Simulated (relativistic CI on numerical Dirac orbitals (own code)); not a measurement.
## Line list: Electric-dipole lines, Ds99+

Computed by Dirac-Coulomb-Breit CI, orbitals from a KLI potential per configuration, QED by a radiative potential, unscaled Slater integrals (own radial code, finite nucleus).

CI space (outside the closed core [Ne]): 3s, 3p, 3d, 4s, 4p, 4d, 4f, 5s, 5p, 5d, 5f, 5g, 6s, 6p, 6d. Levels of other configurations are missing.

| λ vac (nm) | Lower | Upper | A (s⁻¹) | E lower (Ry) | E upper (Ry) |
| --- | --- | --- | --- | --- | --- |
| 0.11571 | 3p 2P°_3/2 [3] | 5d 2D_5/2 [17] | 3.59e+14 | 226.33 | 1013.87 |
| 0.11880 | 3d 2D_3/2 [4] | 5f 2F°_5/2 [18] | 5.00e+14 | 248.73 | 1015.79 |
| 0.12249 | 3p 2P°_1/2 [2] | 4d 2D_3/2 [9] | 3.78e+14 | 22.01 | 765.97 |
| 0.12436 | 3d 2D_5/2 [5] | 5f 2F°_7/2 [19] | 4.79e+14 | 286.75 | 1019.53 |
| 0.13514 | 3s 2S_1/2 [1] | 4p 2P°_1/2 [7] | 5.06e+14 | 0.00 | 674.31 |
| 0.16388 | 3p 2P°_3/2 [3] | 4d 2D_5/2 [10] | 6.81e+14 | 226.33 | 782.41 |
| 0.16954 | 3d 2D_3/2 [4] | 4f 2F°_5/2 [11] | 1.40e+15 | 248.73 | 786.23 |
| 0.17983 | 3d 2D_5/2 [5] | 4f 2F°_7/2 [12] | 1.40e+15 | 286.75 | 793.48 |
| 0.20751 | 3p 2P°_3/2 [3] | 4s 2S_1/2 [6] | 4.54e+14 | 226.33 | 665.49 |
| 0.35548 | 4p 2P°_3/2 [8] | 5d 2D_5/2 [17] | 1.33e+14 | 757.52 | 1013.87 |
| 0.36476 | 4d 2D_3/2 [9] | 5f 2F°_5/2 [18] | 2.44e+14 | 765.97 | 1015.79 |
| 0.38430 | 4d 2D_5/2 [10] | 5f 2F°_7/2 [19] | 2.58e+14 | 782.41 | 1019.53 |
| 0.39019 | 4f 2F°_5/2 [11] | 5g 2G_7/2 [20] | 4.23e+14 | 786.23 | 1019.78 |
| 0.39884 | 4f 2F°_7/2 [12] | 5g 2G_9/2 [21] | 4.25e+14 | 793.48 | 1021.97 |
| 0.40194 | 3p 2P°_1/2 [2] | 3d 2D_3/2 [4] | 8.80e+13 | 22.01 | 248.73 |
| 0.40262 | 3s 2S_1/2 [1] | 3p 2P°_3/2 [3] | 1.17e+14 | 0.00 | 226.33 |
| 0.46036 | 4p 2P°_3/2 [8] | 5s 2S_1/2 [13] | 1.45e+14 | 757.52 | 955.46 |
| 0.65805 | 5p 2P°_3/2 [15] | 6d 2D_5/2 [26] | 3.79e+13 | 1001.29 | 1139.77 |
| 0.86541 | 5p 2P°_3/2 [15] | 6s 2S_1/2 [22] | 5.59e+13 | 1001.29 | 1106.58 |
| 0.87950 | 5d 2D_3/2 [16] | 6p 2P°_1/2 [23] | 3.61e+13 | 1005.40 | 1109.01 |
| 0.99015 | 4s 2S_1/2 [6] | 4p 2P°_3/2 [8] | 2.75e+13 | 665.49 | 757.52 |
| 0.99419 | 4p 2P°_1/2 [7] | 4d 2D_3/2 [9] | 2.48e+13 | 674.31 | 765.97 |
| 1.5084 | 3p 2P°_3/2 [3] | 3d 2D_5/2 [5] | 2.23e+12 | 226.33 | 286.75 |
| 1.9887 | 5s 2S_1/2 [13] | 5p 2P°_3/2 [15] | 8.73e+12 | 955.46 | 1001.29 |
| 1.9980 | 5p 2P°_1/2 [14] | 5d 2D_3/2 [16] | 8.36e+12 | 959.79 | 1005.40 |
| 3.5095 | 6s 2S_1/2 [22] | 6p 2P°_3/2 [24] | 3.39e+12 | 1106.58 | 1132.55 |
| 3.5248 | 6p 2P°_1/2 [23] | 6d 2D_3/2 [25] | 3.34e+12 | 1109.01 | 1134.86 |
| 3.6613 | 4p 2P°_3/2 [8] | 4d 2D_5/2 [10] | 6.68e+11 | 757.52 | 782.41 |
| 7.2435 | 5p 2P°_3/2 [15] | 5d 2D_5/2 [17] | 2.37e+11 | 1001.29 | 1013.87 |
| 12.631 | 6p 2P°_3/2 [24] | 6d 2D_5/2 [26] | 9.87e+10 | 1132.55 | 1139.77 |

Terms are leading LS components. Brackets give the number of a level in order of energy, since labels repeat. The list gives strong lines, with weight on those to low levels, without lines whose two gauges differ by over a factor of 2.5. Levels whose partners in the same complex of configurations lie outside the list can be far off, and so can their lines. Rates are taken at the computed energies, electric ones in the length gauge.

At this charge energies of transitions that change n are usually good to better than 1 %, and those within a shell (Δn = 0) to a few per cent.

Q: From the table, what is the radiative lifetime of 5d 2D_5/2?

A: The listed rates from this level add up to about 4.93e+14 s⁻¹, 97 % of its decay; with all channels τ = 1.98e-15 s.

Time and hardware: the calculation behind this took 1.2 s of wall time on one thread (processor not recorded).
